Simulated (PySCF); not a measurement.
C4H9Cl3Sn, charge +2, triplet, geometry from GFN2-xTB of the parent state (such geometries of metal compounds can be far from the true shape) (a state made from the parent by changing its charge; the spin is typed, not shown lowest) (all electrons, no relativity); HF/3-21G (PySCF).

PySCF was given this input:
```python
from pyscf import gto, scf

mol = gto.Mole()
mol.atom = '''
    C    -4.429390   -0.282492   -0.288526
    C    -2.993599   -0.386493   -0.776810
    C    -2.250646   -1.565774   -0.160660
    C    -0.916316   -1.853447   -0.660752
    Sn    0.710127    0.045662    0.057049
    Cl    0.422905    1.664083   -1.613578
    Cl   -0.182690    0.774823    2.096477
    Cl    2.939703   -0.597329    0.265587
    H    -5.026662   -1.123661   -0.633630
    H    -4.888829    0.623049   -0.674803
    H    -4.472344   -0.249922    0.797018
    H    -2.459408    0.529956   -0.490683
    H    -2.972598   -0.447956   -1.866940
    H    -2.288440   -1.535491    0.935016
    H    -2.823746   -2.479769   -0.418202
    H    -0.359015   -2.650120   -0.181864
    H    -0.734215   -1.726769   -1.722119
'''
mol.basis = '3-21g'
mol.charge = 2
mol.spin = 2
mol.verbose = 4
mol.build()

mf = scf.UHF(mol)
mf.kernel()
```

**Question.** What does PySCF print? Leave out banner, timings and long lists.

**Answer.** 
```
PySCF version 2.14.0

[INPUT] verbose = 4
[INPUT] num. atoms = 17
[INPUT] num. electrons = 132
[INPUT] charge = 2
[INPUT] spin (= nelec alpha-beta = 2S) = 2
[INPUT] symmetry False subgroup None
[INPUT] Mole.unit = angstrom
[INPUT] Symbol           X                Y                Z      unit          X                Y                Z       unit  Magmom
[INPUT]  1 C     -4.429390000000  -0.282492000000  -0.288526000000 AA   -8.370333998887  -0.533832512381  -0.545235119816 Bohr   0.0
[INPUT]  2 C     -2.993599000000  -0.386493000000  -0.776810000000 AA   -5.657082236772  -0.730365919062  -1.467958150823 Bohr   0.0
[INPUT]  3 C     -2.250646000000  -1.565774000000  -0.160660000000 AA   -4.253104543348  -2.958884032965  -0.303603399173 Bohr   0.0
[INPUT]  4 C     -0.916316000000  -1.853447000000  -0.660752000000 AA   -1.731586283557  -3.502507216397  -1.248640316259 Bohr   0.0
[INPUT]  5 Sn     0.710127000000   0.045662000000   0.057049000000 AA    1.341945543659   0.086288674300   0.107806985680 Bohr   0.0
[INPUT]  6 Cl     0.422905000000   1.664083000000  -1.613578000000 AA    0.799174626709   3.144661118545  -3.049220500623 Bohr   0.0
[INPUT]  7 Cl    -0.182690000000   0.774823000000   2.096477000000 AA   -0.345234065697   1.464203265014   3.961767356450 Bohr   0.0
[INPUT]  8 Cl     2.939703000000  -0.597329000000   0.265587000000 AA    5.555233557562  -1.128788216260   0.501886692245 Bohr   0.0
[INPUT]  9 H     -5.026662000000  -1.123661000000  -0.633630000000 AA   -9.499014500758  -2.123411546855  -1.197387164308 Bohr   0.0
[INPUT] 10 H     -4.888829000000   0.623049000000  -0.674803000000 AA   -9.238547879831   1.177391972184  -1.275192858035 Bohr   0.0
[INPUT] 11 H     -4.472344000000  -0.249922000000   0.797018000000 AA   -8.451505294842  -0.472284132504   1.506145736349 Bohr   0.0
[INPUT] 12 H     -2.459408000000   0.529956000000  -0.490683000000 AA   -4.647607548564   1.001471698070  -0.927256483980 Bohr   0.0
[INPUT] 13 H     -2.972598000000  -0.447956000000  -1.866940000000 AA   -5.617396098430  -0.846514155856  -3.528005290995 Bohr   0.0
[INPUT] 14 H     -2.288440000000  -1.535491000000   0.935016000000 AA   -4.324524852500  -2.901657456735   1.766924162086 Bohr   0.0
[INPUT] 15 H     -2.823746000000  -2.479769000000  -0.418202000000 AA   -5.336106585336  -4.686084262187  -0.790287244745 Bohr   0.0
[INPUT] 16 H     -0.359015000000  -2.650120000000  -0.181864000000 AA   -0.678440024611  -5.008000997232  -0.343673151918 Bohr   0.0
[INPUT] 17 H     -0.734215000000  -1.726769000000  -1.722119000000 AA   -1.387465266548  -3.263120490389  -3.254333263910 Bohr   0.0

nuclear repulsion = 1250.4737163539
number of shells = 72
number of NR pGTOs = 249
number of NR cGTOs = 124
basis = 3-21g
ecp = {}

******** <class 'pyscf.scf.uhf.UHF'> ********
method = UHF
initial guess = minao
damping factor = 0
level_shift factor = 0
DIIS = <class 'pyscf.scf.diis.CDIIS'>
diis_start_cycle = 1
diis_space = 8
diis_damp = 0
SCF conv_tol = 1e-09
SCF conv_tol_grad = None
SCF max_cycles = 50
direct_scf = True
direct_scf_tol = 1e-13
number electrons alpha = 67  beta = 65
Set gradient conv threshold to 3.16228e-05
init E= -7510.96187884111

cycle= 1 E= -7522.91999453473  delta_E=  -12  |g|= 0.575  |ddm|= 2.62
cycle= 2 E= -7522.97137364633  delta_E= -0.0514  |g|= 0.632  |ddm|= 1.75
cycle= 3 E= -7523.19212745281  delta_E= -0.221  |g|= 0.206  |ddm|=  1.2
cycle= 4 E= -7523.22435382204  delta_E= -0.0322  |g|= 0.0843  |ddm|= 0.266
cycle= 5 E= -7523.23556028642  delta_E= -0.0112  |g|= 0.0445  |ddm|= 0.179
cycle= 6 E= -7523.24072564171  delta_E= -0.00517  |g|= 0.0186  |ddm|= 0.15
cycle= 7 E= -7523.24216054167  delta_E= -0.00143  |g|= 0.00925  |ddm|= 0.105
cycle= 8 E= -7523.24244258799  delta_E= -0.000282  |g|= 0.00612  |ddm|= 0.03
cycle= 9 E= -7523.24266811482  delta_E= -0.000226  |g|= 0.0054  |ddm|= 0.0253
cycle= 10 E= -7523.2427885949  delta_E= -0.00012  |g|= 0.0052  |ddm|= 0.0129
cycle= 11 E= -7523.24308575955  delta_E= -0.000297  |g|= 0.00514  |ddm|= 0.0313
cycle= 12 E= -7523.24314722515  delta_E= -6.15e-05  |g|= 0.00511  |ddm|= 0.00651
cycle= 13 E= -7523.24390108965  delta_E= -0.000754  |g|= 0.0047  |ddm|= 0.0834
cycle= 14 E= -7523.2442997485  delta_E= -0.000399  |g|= 0.00407  |ddm|= 0.0501
cycle= 15 E= -7523.24465104335  delta_E= -0.000351  |g|= 0.00433  |ddm|= 0.0547
cycle= 16 E= -7523.24491323107  delta_E= -0.000262  |g|= 0.00613  |ddm|=  0.1
cycle= 17 E= -7523.24493830961  delta_E= -2.51e-05  |g|= 0.00407  |ddm|= 0.00643
cycle= 18 E= -7523.2449551698  delta_E= -1.69e-05  |g|= 0.00192  |ddm|= 0.00757
cycle= 19 E= -7523.24496183267  delta_E= -6.66e-06  |g|= 0.00109  |ddm|= 0.00445
cycle= 20 E= -7523.24496502762  delta_E= -3.19e-06  |g|= 0.00129  |ddm|= 0.0041
cycle= 21 E= -7523.244968677  delta_E= -3.65e-06  |g|= 0.000746  |ddm|= 0.00808
cycle= 22 E= -7523.24497322773  delta_E= -4.55e-06  |g|= 0.000776  |ddm|= 0.00358
cycle= 23 E= -7523.24497751285  delta_E= -4.29e-06  |g|= 0.000739  |ddm|= 0.00369
cycle= 24 E= -7523.24498541653  delta_E= -7.9e-06  |g|= 0.000741  |ddm|= 0.00507
cycle= 25 E= -7523.24498709439  delta_E= -1.68e-06  |g|= 0.000741  |ddm|= 0.00116
cycle= 26 E= -7523.24498422553  delta_E= 2.87e-06  |g|= 0.000741  |ddm|= 0.00191
cycle= 27 E= -7523.24498437392  delta_E= -1.48e-07  |g|= 0.000738  |ddm|= 0.00056
cycle= 28 E= -7523.24500021354  delta_E= -1.58e-05  |g|= 0.000733  |ddm|= 0.0104
cycle= 29 E= -7523.2450146409  delta_E= -1.44e-05  |g|= 0.000735  |ddm|= 0.00923
cycle= 30 E= -7523.24500226883  delta_E= 1.24e-05  |g|= 0.000734  |ddm|= 0.0079
cycle= 31 E= -7523.24498992928  delta_E= 1.23e-05  |g|= 0.000735  |ddm|= 0.00792
cycle= 32 E= -7523.24500422301  delta_E= -1.43e-05  |g|= 0.000735  |ddm|= 0.00927
cycle= 33 E= -7523.2450097868  delta_E= -5.56e-06  |g|= 0.000736  |ddm|= 0.00358
cycle= 34 E= -7523.24501254518  delta_E= -2.76e-06  |g|= 0.000734  |ddm|= 0.00178
cycle= 35 E= -7523.24500362354  delta_E= 8.92e-06  |g|= 0.000732  |ddm|= 0.00578
cycle= 36 E= -7523.24498441094  delta_E= 1.92e-05  |g|= 0.000738  |ddm|= 0.0125
cycle= 37 E= -7523.24502287509  delta_E= -3.85e-05  |g|= 0.000742  |ddm|= 0.0248
cycle= 38 E= -7523.24502534295  delta_E= -2.47e-06  |g|= 0.000743  |ddm|= 0.00163
cycle= 39 E= -7523.24501294867  delta_E= 1.24e-05  |g|= 0.000749  |ddm|= 0.00802
cycle= 40 E= -7523.24501648443  delta_E= -3.54e-06  |g|= 0.000739  |ddm|= 0.0024
cycle= 41 E= -7523.24501791082  delta_E= -1.43e-06  |g|= 0.00074  |ddm|= 0.00096
cycle= 42 E= -7523.24503669447  delta_E= -1.88e-05  |g|= 0.000744  |ddm|= 0.0121
cycle= 43 E= -7523.24505422577  delta_E= -1.75e-05  |g|= 0.000739  |ddm|= 0.0112
cycle= 44 E= -7523.24500820661  delta_E= 4.6e-05  |g|= 0.000734  |ddm|= 0.0296
cycle= 45 E= -7523.24499154825  delta_E= 1.67e-05  |g|= 0.00076  |ddm|= 0.0107
cycle= 46 E= -7523.24502789067  delta_E= -3.63e-05  |g|= 0.000771  |ddm|= 0.0235
cycle= 47 E= -7523.24504224966  delta_E= -1.44e-05  |g|= 0.000791  |ddm|= 0.00929
cycle= 48 E= -7523.24508571389  delta_E= -4.35e-05  |g|= 0.000753  |ddm|= 0.0277
cycle= 49 E= -7523.24508410595  delta_E= 1.61e-06  |g|= 0.000801  |ddm|= 0.00111
cycle= 50 E= -7523.24509999238  delta_E= -1.59e-05  |g|= 0.000898  |ddm|= 0.0105
SCF not converged.
SCF energy = -7523.24509999238 after 50 cycles  <S^2> = 2.0295089  2S+1 = 3.0196085
```

Convergence was not reached.
